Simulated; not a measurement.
Reactions of CH₆ClGaSi, SMILES `C[SiH2][GaH][Cl]`.

Isolated molecules relaxed with PBE0-D4/def2-TZVP; ΔE leaves out vibrations. CBS: MP2 limit from def2 TZ/QZ plus the TZ coupled-cluster correction, frozen cores. This one scheme is used for every species, atoms too. DFT in def2-TZVPP. Open shells (•) are unrestricted, without spin–orbit coupling. Spin–orbit coupling would lower the free atoms: a little for C, Cl, Si; clearly for Ga. For Ga outer-core shells are correlated without core-valence functions, so the limit isn't a true one: a few kJ/mol of doubt a bond, and 10 to 20 or more in all where bonds break to atoms. Scalar relativity is left out up to krypton. Each species was taken in one conformer, which may not be the lowest.

| reaction | ωB97M-V (kJ/mol) | PBE0-D4 (kJ/mol) | HF/CBS(def2) (kJ/mol) | PBE-D4 (kJ/mol) |
| --- | --- | --- | --- | --- |
| `C[SiH2][GaH][Cl]` + `CN[SiH3]` → `C[SiH2]N(C)[SiH3]` + `[Cl][GaH2]` | -43 | -29 | -47 | -23 |
| `C[SiH2][GaH][Cl]` → C• + Cl• + Ga• + 6 H• + Si• | 3108 | 3097 | 2379 | 3107 |
| `C[SiH2][GaH][Cl]` → `[SiH3][CH2][GaH][Cl]` | 12 | 20 | 10 | 24 |
| `C[SiH2][GaH][Cl]` + `NCN` → `NC[NH][GaH][Cl]` + `C[SiH3]` | -36 | -26 | -43 | -24 |
| `C[SiH2][GaH][Cl]` + `CCC(N)=O` → `C[CH2][GaH][Cl]` + `C[SiH2]C(N)=O` | 28 | 36 | 38 | 31 |
| `C[SiH2][GaH][Cl]` + `C[SiH](S)Cl` → `C[SiH2]S[SiH](C)Cl` + `[Cl][GaH2]` | -56 | -49 | -52 | -44 |
| `C[SiH2][GaH][Cl]` + `FCF` → `C[SiH2]C(F)F` + `[Cl][GaH2]` | 41 | 55 | 44 | 54 |
| `C[SiH2][GaH][Cl]` → `[Cl][GaH]`• + `C[SiH2]`• | 296 | 287 | 203 | 283 |
| `C[SiH2][GaH][Cl]` + `C=N` → `C=N[SiH2]C` + `[Cl][GaH2]` | -25 | -12 | -40 | -7 |
| `C[SiH2][GaH][Cl]` + `CBCl` → `CB(C)Cl` + `[SiH3][GaH][Cl]` | -16 | -16 | -15 | -16 |

(1) Give the CCSD(T)/CBS values in the same order. (Estimate.)

Largest T1 diagnostic: 0.015, for `C[SiH2]C(N)=O`.

Results:

(1) The calculation gave: -40, 3115, 8, -40, 25, -53, 50, 309, -19, -14 kJ/mol.

Wall-clock times of runs on species here (3 to 16 atoms): PBE-D4/def2-TZVPP single point (22 runs), 0.5 to 5.5 s each on 2 to 4 threads, plus one NVIDIA H100 GPU for 2 of the runs; PBE0-D4/def2-TZVP vibrational analysis (19 runs), 6 s to 4.2 min each on 2 to 4 threads, plus one NVIDIA H100 GPU for one of the runs. They ran on various AMD EPYC, Arm Neoverse and Intel Xeon processors (where recorded). Some hosts and some GPUs were shared, so the times are rough. The program was a development build.
